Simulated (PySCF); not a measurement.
C₄H₁₀B, charge +1, singlet, geometry from GFN2-xTB (a state made from the parent by changing its charge), with bond 7-1 at 1.6 times its length; PBE0/STO-3G run with PySCF.

The PySCF input:
```python
from pyscf import gto, scf, dft

mol = gto.M(
    atom='''
C     2.55840311   -0.08190363    0.34384352
C     1.34315519    0.10616801   -0.61063725
B    -0.00011712    0.05046448    0.00459779
C    -1.34337347   -0.01211733    0.61920615
C    -2.55814294   -0.03019330   -0.35405660
H     2.51946578   -1.04999294    0.83293452
H     4.02334492    0.01326501   -0.58408925
H     2.57696127    0.69404291    1.10247809
H     1.48421289    1.06484087   -1.13195601
H     1.42909721   -0.65663692   -1.39929876
H    -1.48862428    0.83589983    1.30513126
H    -1.42547220   -0.90527514    1.25699397
H    -3.47375237   -0.08071644    0.22671747
H    -2.51495455   -0.89376601   -1.01002913
H    -2.58059119    0.86998213   -0.95998079
''',
    basis='sto-3g',
    charge=1,
    verbose=4,
)

mf = dft.RKS(mol)
mf.xc = 'pbe0'
mf.DIIS = scf.EDIIS
mf.kernel()
mf.analyze()
```

It wrote (shortened):

```
PySCF version 2.14.0

[INPUT] verbose = 4
[INPUT] num. atoms = 15
[INPUT] num. electrons = 38
[INPUT] charge = 1
[INPUT] spin (= nelec alpha-beta = 2S) = 0
[INPUT] symmetry False subgroup None
[INPUT] Mole.unit = angstrom
[INPUT] Symbol           X                Y                Z      unit          X                Y                Z       unit  Magmom
[...]
nuclear repulsion = 152.239639629423
number of shells = 25
number of NR pGTOs = 105
number of NR cGTOs = 35
basis = sto-3g
ecp = {}

******** <class 'pyscf.dft.rks.RKS'> ********
method = RKS
initial guess = minao
damping factor = 0
level_shift factor = 0
DIIS = <class 'pyscf.scf.diis.EDIIS'>
diis_start_cycle = 1
diis_space = 8
diis_damp = 0
SCF conv_tol = 1e-09
SCF conv_tol_grad = None
SCF max_cycles = 50
direct_scf = True
direct_scf_tol = 1e-13
XC library pyscf.dft.libxc version 7.1.2
    S. Lehtola, C. Steigemann, M. J. T. Oliveira, and M. A. L. Marques,  SoftwareX 7, 1–5 (2018)
XC functionals = pbe0
    C. Adamo and V. Barone,  J. Chem. Phys. 110, 6158 (1999)
    M. Ernzerhof and G. E. Scuseria,  J. Chem. Phys. 110, 5029 (1999)
radial grids:
    Treutler-Ahlrichs [JCP 102, 346 (1995); DOI:10.1063/1.469408] (M4) radial grids

becke partition: Becke, JCP 88, 2547 (1988); DOI:10.1063/1.454033
pruning grids: <function nwchem_prune>
grids dens level: 3
symmetrized grids: False
atomic radii adjust function: <function treutler_atomic_radii_adjust>
small_rho_cutoff = 0
Set gradient conv threshold to 3.16228e-05
Initial guess from minao.
tot grids = 168600
init E= -180.840582028891
[...]
cycle= 1 E= -180.480795417128  delta_E= 0.36  |g|= 0.278  |ddm|= 4.46
[...]
cycle= 2 E= -180.484680571301  delta_E= -0.00389  |g|= 0.268  |ddm|= 0.82
[...]
cycle= 3 E= -180.513348111474  delta_E= -0.0287  |g|= 0.0231  |ddm|= 0.411
[...]
cycle= 4 E= -180.513348111977  delta_E= -5.04e-10  |g|= 0.0231  |ddm|= 5.47e-08
[...]
cycle= 5 E= -180.513348111809  delta_E= 1.69e-10  |g|= 0.0231  |ddm|= 1.83e-08
[...]
cycle= 6 E= -180.51334811239  delta_E= -5.82e-10  |g|= 0.0231  |ddm|= 6.31e-08
[...]
cycle= 7 E= -180.513348111724  delta_E= 6.67e-10  |g|= 0.0231  |ddm|= 7.23e-08
[...]
cycle= 8 E= -180.513348111823  delta_E= -9.97e-11  |g|= 0.0231  |ddm|= 1.08e-08
[...]
cycle= 9 E= -180.513348112192  delta_E= -3.69e-10  |g|= 0.0231  |ddm|= 4.01e-08
[...]
cycle= 10 E= -180.512131581677  delta_E= 0.00122  |g|= 0.0585  |ddm|= 0.0723
[...]
cycle= 11 E= -180.513236186065  delta_E= -0.0011  |g|= 0.0283  |ddm|= 0.118
[...]
cycle= 12 E= -180.513360463987  delta_E= -0.000124  |g|= 0.0199  |ddm|= 0.0527
[...]
cycle= 13 E= -180.513495248213  delta_E= -0.000135  |g|= 0.00881  |ddm|= 0.0184
[...]
cycle= 14 E= -180.513495247904  delta_E= 3.09e-10  |g|= 0.00881  |ddm|= 8.48e-08
[...]
cycle= 15 E= -180.513495248077  delta_E= -1.72e-10  |g|= 0.00881  |ddm|= 4.08e-08
[...]
cycle= 16 E= -180.513495247974  delta_E= 1.03e-10  |g|= 0.00881  |ddm|= 4.08e-08
[...]
cycle= 17 E= -180.513495248173  delta_E= -2e-10  |g|= 0.00881  |ddm|= 7.86e-08
[...]
cycle= 18 E= -180.51349524792  delta_E= 2.54e-10  |g|= 0.00881  |ddm|= 5.48e-08
[...]
cycle= 19 E= -180.513462269558  delta_E= 3.3e-05  |g|= 0.013  |ddm|= 0.0325
[...]
cycle= 20 E= -180.51347874188  delta_E= -1.65e-05  |g|= 0.0116  |ddm|= 0.0259
[...]
cycle= 21 E= -180.513528532787  delta_E= -4.98e-05  |g|= 0.00175  |ddm|= 0.0177
[...]
cycle= 22 E= -180.513528532849  delta_E= -6.2e-11  |g|= 0.00175  |ddm|= 6.51e-08
[...]
cycle= 23 E= -180.513528532727  delta_E= 1.21e-10  |g|= 0.00175  |ddm|= 1.35e-07
[...]
cycle= 24 E= -180.513528532788  delta_E= -6.1e-11  |g|= 0.00175  |ddm|= 7.46e-08
[...]
cycle= 25 E= -180.513528532784  delta_E= 4.09e-12  |g|= 0.00175  |ddm|= 2.28e-08
[...]
cycle= 26 E= -180.513528532532  delta_E= 2.53e-10  |g|= 0.00175  |ddm|= 3.29e-07
[...]
cycle= 27 E= -180.51351850232  delta_E= 1e-05  |g|= 0.0052  |ddm|= 0.00532
[...]
cycle= 28 E= -180.513525086594  delta_E= -6.58e-06  |g|= 0.00356  |ddm|= 0.00674
[...]
cycle= 29 E= -180.513525370439  delta_E= -2.84e-07  |g|= 0.00334  |ddm|= 0.00869
[...]
cycle= 30 E= -180.513529327881  delta_E= -3.96e-06  |g|= 0.000952  |ddm|= 0.00374
[...]
cycle= 31 E= -180.513529345519  delta_E= -1.76e-08  |g|= 0.00093  |ddm|= 3.4e-05
[...]
cycle= 32 E= -180.513529336149  delta_E= 9.37e-09  |g|= 0.000941  |ddm|= 1.79e-05
[...]
cycle= 33 E= -180.513529329861  delta_E= 6.29e-09  |g|= 0.000949  |ddm|= 1.19e-05
[...]
cycle= 34 E= -180.51352933268  delta_E= -2.82e-09  |g|= 0.000946  |ddm|= 5.82e-06
[...]
cycle= 35 E= -180.51352934319  delta_E= -1.05e-08  |g|= 0.000933  |ddm|= 2.19e-05
[...]
cycle= 36 E= -180.513529231252  delta_E= 1.12e-07  |g|= 0.00112  |ddm|= 0.00303
[...]
cycle= 37 E= -180.513528782362  delta_E= 4.49e-07  |g|= 0.00158  |ddm|= 0.00252
[...]
cycle= 38 E= -180.513529644296  delta_E= -8.62e-07  |g|= 0.000453  |ddm|= 0.00269
[...]
cycle= 39 E= -180.513529661553  delta_E= -1.73e-08  |g|= 0.000397  |ddm|= 8.76e-05
[...]
cycle= 40 E= -180.513529624054  delta_E= 3.75e-08  |g|= 0.000511  |ddm|= 0.000192
[...]
cycle= 41 E= -180.513529650439  delta_E= -2.64e-08  |g|= 0.000431  |ddm|= 0.000228
[...]
cycle= 42 E= -180.513529638756  delta_E= 1.17e-08  |g|= 0.000463  |ddm|= 6.28e-05
[...]
cycle= 43 E= -180.513529635103  delta_E= 3.65e-09  |g|= 0.000481  |ddm|= 0.000242
[...]
cycle= 44 E= -180.513529602512  delta_E= 3.26e-08  |g|= 0.000546  |ddm|= 0.000479
[...]
cycle= 45 E= -180.513529630756  delta_E= -2.82e-08  |g|= 0.000484  |ddm|= 0.000227
[...]
cycle= 46 E= -180.513529581926  delta_E= 4.88e-08  |g|= 0.000605  |ddm|= 0.00146
[...]
cycle= 47 E= -180.513529718458  delta_E= -1.37e-07  |g|= 6.76e-05  |ddm|= 0.000894
[...]
cycle= 48 E= -180.513529718372  delta_E= 8.58e-11  |g|= 6.98e-05  |ddm|= 1.12e-05
[...]
cycle= 49 E= -180.513529717531  delta_E= 8.41e-10  |g|= 8.46e-05  |ddm|= 2.74e-05
[...]
cycle= 50 E= -180.513529715966  delta_E= 1.57e-09  |g|= 0.000106  |ddm|= 2.93e-05
SCF not converged.
SCF energy = -180.513529715966
**** SCF Summaries ****
Total Energy =                        -180.513529715966371
Nuclear Repulsion Energy =             152.239639629422555
One-electron Energy =                 -535.072554409799181
Two-electron Energy =                  202.319385064410255
Two-electron Coulomb Energy =          231.165583340775498
DFT Exchange-Correlation Energy =      -28.846198276365257
HOMO-LUMO gap [eV] =                     5.391932786354507
**** MO energy ****
[...]
 ** Mulliken pop on meta-lowdin orthogonal AOs  **
 ** Mulliken pop  **
[...]
 ** Mulliken atomic charges  **
charge of    0C =     -0.07190
charge of    1C =     -0.16970
charge of    2B =      0.51482
charge of    3C =     -0.16360
charge of    4C =     -0.11562
charge of    5H =      0.06937
charge of    6H =      0.08210
charge of    7H =      0.06953
charge of    8H =      0.13560
charge of    9H =      0.13565
charge of   10H =      0.13395
charge of   11H =      0.13375
charge of   12H =      0.09172
charge of   13H =      0.07707
charge of   14H =      0.07726

WARN: System has nonzero charge 1; the dipole moment is origin-dependent.
Location of origin: [0. 0. 0.]

Dipole moment(X, Y, Z, Debye):  0.35603,  0.16678, -0.05542
```

The run did not converge; its last values are not results.
